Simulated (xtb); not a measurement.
Relaxation of Al(Me)2(OH) (intended: SMILES [CH3][Al]([CH3])[OH]; torsions set: C2-Al1-C6-H7 = 120 deg, C6-Al1-C2-H3 = 60 deg). Method: GFN2-xTB in xtb 6.7.1.

```bash
xtb start.xyz --gfn 2 --chrg 0 --uhf 0 --ohess vtight --cycles 600 --iterations 500
```

```xyz
11

Al     0.126874     0.362749    -0.077197
C      1.457416    -0.983674     0.567054
H      1.520844    -1.839720    -0.109444
H      1.229536    -1.375008     1.560625
H      2.462758    -0.553972     0.608021
C     -1.818229    -0.001215    -0.357981
H     -2.436678     0.644877     0.270143
H     -2.067725    -1.027492    -0.076230
H     -2.145004     0.139931    -1.388551
O      0.666516     1.885068    -0.401873
H      1.003621     2.748178    -0.594270
```

Output:

```
   -------------------------------------------------
          |                Calculation Setup                |
           -------------------------------------------------

          program call               : xtb start.xyz --gfn 2 --chrg 0 --uhf 0 --ohess vtight --cycles 600 --iterations 500
          coordinate file            : start.xyz


           -------------------------------------------------
          |                 G F N 2 - x T B                 |
           -------------------------------------------------

        Reference                      10.1021/acs.jctc.8b01176
      * Hamiltonian:
        H0-scaling (s, p, d)           1.850000    2.230000    2.230000
        zeta-weighting                 0.500000
      * Dispersion:
        s8                             2.700000
        a1                             0.520000
        a2                             5.000000
        s9                             5.000000
      * Repulsion:
        kExp                           1.500000    1.000000
        rExp                           1.000000
      * Coulomb:
        alpha                          2.000000
        third order                    shell-resolved
        anisotropic                    true
        a3                             3.000000
        a5                             4.000000
        cn-shift                       1.200000
        cn-exp                         4.000000
        max-rad                        5.000000


          ...................................................
          :                      SETUP                      :
          :.................................................:
          :  # basis functions                  29          :
          :  # atomic orbitals                  28          :
          :  # shells                           16          :
          :  # electrons                        24          :
          :  max. iterations                   500          :
          :  Hamiltonian                  GFN2-xTB          :
          :  restarted?                      false          :
          :  GBSA solvation                  false          :
          :  PC potential                    false          :
          :  electronic temp.          300.0000000     K    :
          :  accuracy                    1.0000000          :
          :  -> integral cutoff          0.2500000E+02      :
          :  -> integral neglect         0.1000000E-07      :
          :  -> SCF convergence          0.1000000E-05 Eh   :
          :  -> wf. convergence          0.1000000E-03 e    :
          :  Broyden damping             0.4000000          :
          :  net charge                          0          :
          :  unpaired electrons                  0          :
          ...................................................

 iter      E             dE          RMSdq      gap      omega  full diag
   1    -13.1546537 -0.131547E+02  0.144E+01    4.48       0.0  T
   2    -13.1717163 -0.170625E-01  0.799E+00    4.37       1.0  T
   3    -13.1739630 -0.224677E-02  0.957E-01    3.98       1.0  T
   4    -13.1779724 -0.400939E-02  0.387E-01    4.27       1.0  T
   5    -13.1783502 -0.377733E-03  0.521E-01    4.21       1.0  T
   6    -13.1784212 -0.710697E-04  0.191E-01    4.26       1.0  T
   7    -13.1784554 -0.342014E-04  0.105E-01    4.24       1.0  T
   8    -13.1784519  0.355943E-05  0.579E-02    4.23       1.0  T
   9    -13.1784546 -0.274912E-05  0.189E-02    4.25       1.6  T
  10    -13.1784581 -0.347278E-05  0.111E-02    4.24       2.7  T
  11    -13.1784586 -0.542850E-06  0.145E-03    4.24      20.8  T
  12    -13.1784586 -0.537051E-08  0.724E-04    4.24      41.6  T
  13    -13.1784586 -0.608245E-08  0.143E-04    4.24     210.2  T

   *** convergence criteria satisfied after 13 iterations ***

         #    Occupation            Energy/Eh            Energy/eV
      -------------------------------------------------------------
         1        2.0000           -0.6573158             -17.8865
       ...           ...                  ...                  ...
         6        2.0000           -0.4539589             -12.3529
         7        2.0000           -0.4491937             -12.2232
         8        2.0000           -0.4488488             -12.2138
         9        2.0000           -0.4454509             -12.1213
        10        2.0000           -0.4386300             -11.9357
        11        2.0000           -0.4184172             -11.3857
        12        2.0000           -0.3577973              -9.7362 (HOMO)
        13                         -0.2019542              -5.4955 (LUMO)
        14                         -0.1258196              -3.4237
        15                         -0.0464421              -1.2638
        16                          0.0046852               0.1275
        17                          0.0274676               0.7474
       ...                                ...                  ...
[...]
    10   8 O    2.290 --     1 Al   1.362    11 H    0.868
    11   1 H    0.910 --    10 O    0.868
 ---------------------------------------------------------------------------

Topologies differ in total number of bonds
Writing topology from bond orders to xtbtopo.mol

molecular dipole:
                 x           y           z       tot (Debye)
 q only:        0.067       0.186      -0.041
   full:        0.047       0.147      -0.033       0.402
molecular quadrupole (traceless):
                xx          xy          yy          xz          yz          zz
 q only:       -1.193       1.424       2.215      -0.421      -0.690      -1.022
  q+dip:        0.109       1.389       2.975       0.307      -1.623      -3.085
   full:       -2.158       1.575       2.190      -0.868      -0.317      -0.032

           -------------------------------------------------
          |                Geometry Summary                 |
Molecule has the following symmetry elements: (sigma)
It seems to be the Cs point group
           -------------------------------------------------

      molecular mass/u    :       74.0580005
   center of mass at/Å    :        0.1328803       0.3698805      -0.0809367
  moments of inertia/u·Å² :        0.8552510E+02   0.1050327E+03   0.1844120E+03
rotational constants/cm⁻¹ :        0.1971074E+00   0.1604989E+00   0.9141286E-01

 * 8 selected distances

     #   Z          #   Z                                           value/Å
     2   6 C        3   1 H                                       1.0921198
     2   6 C        4   1 H                                       1.0921564
     2   6 C        5   1 H                                       1.0930252
     6   6 C        7   1 H                                       1.0932564
     6   6 C        8   1 H                                       1.0910497
     6   6 C        9   1 H                                       1.0932719
     1  13 Al      10   8 O                                       1.6472515 (max)
    10   8 O       11   1 H                                       0.9460506 (min)

 * 3 distinct bonds (by element types)

   Z      Z             #   av. dist./Å        max./Å        min./Å
   1 H    6 C           6     1.0924799     1.0932719     1.0910497
   1 H    8 O           1     0.9460506     0.9460506     0.9460506
   8 O   13 Al          1     1.6472515     1.6472515     1.6472515

           -------------------------------------------------
          |               Frequency Printout                |
           -------------------------------------------------
 projected vibrational frequencies (cm⁻¹)
eigval :       -0.00    -0.00    -0.00     0.00     0.00     0.00
eigval :      -61.08    73.86   129.81   167.85   194.56   386.78
eigval :      472.20   506.04   514.99   545.98   626.94   631.61
eigval :      678.29   892.87  1292.51  1301.31  1455.80  1458.43
eigval :     1463.74  1470.43  2942.32  2949.06  2954.05  2955.02
eigval :     2966.64  2973.55  3774.86
 reduced masses (amu)
   1: 15.26   2: 15.10   3: 13.02   4: 10.99   5: 13.87   6: 14.13   7:  1.47   8:  1.42
   9: 10.59  10: 14.05  11: 16.90  12:  2.49  13:  3.06  14:  2.56  15: 10.47  16:  3.69
  17:  4.81  18:  6.00  19: 17.45  20: 20.08  21:  3.05  22:  2.94  23:  1.63  24:  1.65
  25:  1.61  26:  1.62  27:  1.94  28:  1.69  29:  1.72  30:  1.92  31:  1.40  32:  1.65
  33:  1.93
 IR intensities (km·mol⁻¹)
   1:  0.02   2:  0.01   3:  0.00   4:  0.02   5:  0.01   6:  0.06   7:  0.02   8:  0.01
   9:  0.53  10:  9.69  11:  0.08  12: 77.12  13:126.72  14:  0.13  15:  0.24  16: 15.26
  17:109.21  18:119.46  19:213.15  20:220.68  21:  0.23  22:  3.50  23:  1.00  24:  0.33
  25:  1.51  26:  1.65  27: 16.83  28: 32.49  29: 44.75  30: 42.83  31: 11.93  32: 57.52
  33: 18.18
 Raman intensities (Ä⁴*amu⁻¹)
   1:  0.00   2:  0.00   3:  0.00   4:  0.00   5:  0.00   6:  0.00   7:  0.00   8:  0.00
   9:  0.00  10:  0.00  11:  0.00  12:  0.00  13:  0.00  14:  0.00  15:  0.00  16:  0.00
  17:  0.00  18:  0.00  19:  0.00  20:  0.00  21:  0.00  22:  0.00  23:  0.00  24:  0.00
  25:  0.00  26:  0.00  27:  0.00  28:  0.00  29:  0.00  30:  0.00  31:  0.00  32:  0.00
  33:  0.00
 output can be read by thermo (or use thermo option).
 writing <g98.out> molden fake output.
 recommended (thermochemical) frequency scaling factor: 1.0
           -------------------------------------------------
          |             Thermodynamic Functions             |
           -------------------------------------------------

cs  symmetry found (for desy threshold:  0.10E+00) used in thermo

          ...................................................
          :                      SETUP                      :
          :.................................................:
          :  # frequencies                          26      :
          :  # imaginary freq.                       1      :
          :  linear?                             false      :
          :  only rotor calc.                    false      :
          :  symmetry                               cs      :
          :  rotational number                       1      :
          :  scaling factor                  1.0000000      :
          :  rotor cutoff                   50.0000000 cm⁻¹ :
          :  imag. cutoff                  -20.0000000 cm⁻¹ :
          :.................................................:

    mode    ω/cm⁻¹     T·S(HO)/kcal·mol⁻¹    T·S(FR)/kcal·mol⁻¹   T·S(vib)
   ------------------------------------------------------------------------
       1     73.86    -1.20682 ( 82.65%)    -0.94042 ( 17.35%)    -1.16059
       2    129.81    -0.87920 ( 97.85%)    -0.77361 (  2.15%)    -0.87692
       3    167.85    -0.73329 ( 99.22%)    -0.69756 (  0.78%)    -0.73301
       4    194.56    -0.65114 ( 99.57%)    -0.65383 (  0.43%)    -0.65115
   ------------------------------------------------------------------------

   temp. (K)  partition function   enthalpy   heat capacity  entropy
                                   cal/mol     cal/K/mol   cal/K/mol   J/K/mol
 298.15  VIB   42.1                 2731.184     17.797     16.430
         ROT  0.983E+05              888.752      2.981     25.826
         INT  0.414E+07             3619.936     20.778     42.256
         TR   0.617E+27             1481.254      4.968     38.805
         TOT                        5101.1903    25.7458    81.0614   339.1611

       T/K    H(0)-H(T)+PV         H(T)/Eh          T*S/Eh         G(T)/Eh
   ------------------------------------------------------------------------
    298.15    0.812926E-02    0.896409E-01    0.385149E-01    0.511260E-01
   ------------------------------------------------------------------------

         :::::::::::::::::::::::::::::::::::::::::::::::::::::
         ::                  THERMODYNAMIC                  ::
         :::::::::::::::::::::::::::::::::::::::::::::::::::::
         :: total free energy         -12.973241437377 Eh   ::
         ::.................................................::
         :: total energy              -13.024367445724 Eh   ::
         :: zero point energy           0.081511652525 Eh   ::
         :: G(RRHO) w/o ZPVE           -0.030385644178 Eh   ::
         :: G(RRHO) contrib.            0.051126008347 Eh   ::
         :::::::::::::::::::::::::::::::::::::::::::::::::::::
imag cut-off (cm-1) :    5.00
 found            1  significant imaginary frequency
 writing imag mode distorted coords to xtbhess.xyz
 for further optimization.

optimized geometry written to: xtbopt.xyz


           -------------------------------------------------
          | TOTAL ENERGY              -13.024367445724 Eh   |
          | TOTAL ENTHALPY            -12.934726529036 Eh   |
          | TOTAL FREE ENERGY         -12.973241437377 Eh   |
          | GRADIENT NORM               0.000045484915 Eh/α |
          | HOMO-LUMO GAP               4.229650976730 eV   |
           -------------------------------------------------
```

Outcome: the intended bonds are there; first-order saddle, 61i cm⁻¹. The symmetry of the start probably held the run here. Following the imaginary mode down leads 0.21 kcal/mol lower, to a minimum (same bonds; C2v). Bonds are judged by distance (1.2 times the sum of covalent radii, 1.32 for bridging hydrogen, 1.5 where pieces are held stiffly; atoms across a flat four-ring of two O, N, S or halogen bridges, and doubly bridged s-block atoms, are not joined).
